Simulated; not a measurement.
Consider the formal exchange of groups at the Si–C bond: `C=C=C[SiH2]C` + `NBO` → `C[SiH2]BN` + `C=C=CO`.

Gas-phase electronic energies from the program, PBE0-D4/def2-TZVP geometries. CBS: MP2 limit from def2 TZ/QZ plus the TZ coupled-cluster correction, frozen cores. This one scheme is used for every species. DFT in def2-TZVPP. Each species was taken in one conformer, which may not be the lowest.

`C=C=C[SiH2]C`:

```xyz
13

C    -1.538    0.589   -1.831
C    -1.384    0.436   -0.548
C    -1.183    0.270    0.726
Si    0.481   -0.261    1.385
C     1.707   -0.472   -0.004
H    -1.357    1.546   -2.307
H    -1.866   -0.234   -2.457
H    -2.009    0.447    1.413
H     0.312   -1.535    2.140
H     0.956    0.762    2.358
H     2.678   -0.783    0.387
H     1.364   -1.229   -0.713
H     1.840    0.465   -0.549
```

`NBO`:

```xyz
7

N     0.596    0.884   -0.073
B    -0.367   -0.126   -0.006
O     0.046   -1.420    0.177
H     1.581    0.699    0.008
H     0.361    1.849   -0.206
H    -1.533    0.151   -0.110
H    -0.684   -2.037    0.210
```

`C[SiH2]BN`:

Z-matrix (Å, degrees):
```
C
Si 1 1.882
H 1 1.093 2 110.9
H 1 1.092 2 111.2 3 120.3
H 1 1.093 2 110.5 3 -119.6
B 2 2.017 1 112.5 3 61.1
H 2 1.498 1 109.0 3 -61.8
H 2 1.495 1 108.6 3 -177.2
N 6 1.387 2 121.0 1 -124.9
H 6 1.201 2 121.9 1 54.9
H 9 1.007 6 123.3 2 -0.2
H 9 1.007 6 123.4 2 -179.6
```

`C=C=CO`:

Cartesian coordinates in Å:
```
C 0.519 1.076 -0.989
C 0.286 0.140 -0.114
C 0.063 -0.799 0.764
O -1.153 -1.282 1.144
H 0.667 0.849 -2.042
H 0.580 2.123 -0.702
H 0.875 -1.293 1.285
H -1.837 -0.814 0.655
```

CCSD(T)/CBS gives +56.0 kcal/mol.

Q: Another level gave +52.6 kcal/mol. Which?
A. SCS-MP2/def2-TZVPP
B. CCSD(T)/def2-TZVPP
C. PBE0/def2-TZVPP
D. MP2/def2-TZVPP

A: C. PBE0 52.6, CCSD(T)/def2-TZVPP 55.3, SCS-MP2/def2-TZVPP 57.5, MP2/def2-TZVPP 59.0 kcal/mol.

Largest T1 diagnostic among the species: 0.013.

The D4 term adds +1.0 kcal/mol with B3LYP and +0.6 kcal/mol with PBE0; it sums over pairs of atoms, weighted by their polarisabilities, and B3LYP, whose exchange is more repulsive, gets the larger term. From PBE to PBE0 (25 % exact exchange), in def2-TZVPP and without D4, ΔE moves by +2.6 kcal/mol.

B3LYP here is the variant with VWN-RPA as its local correlation; programs differ in this.

CCSD(T)/CBS has its own doubt, a few kJ/mol and more with outer-core shells, so smaller differences from it don't rank the levels.

Wall times of runs on species here (7 to 13 atoms): PBE0-D4/def2-TZVPP single point (4 runs), 1.8 to 4.2 s each on 2 to 4 threads; PBE0-D4/def2-TZVP relaxation (4 runs), 15 to 37 s each on 2 to 4 threads; PBE0-D4/def2-TZVP vibrational analysis (3 runs), 62 s to 3.2 min each on 2 threads; CCSD(T)/def2-TZVPP single point (4 runs), 18 s to 10 min each on 2 to 4 threads. They ran on various AMD EPYC and Arm Neoverse processors (where recorded). Some hosts were shared, so the times are rough. The program was a development build.
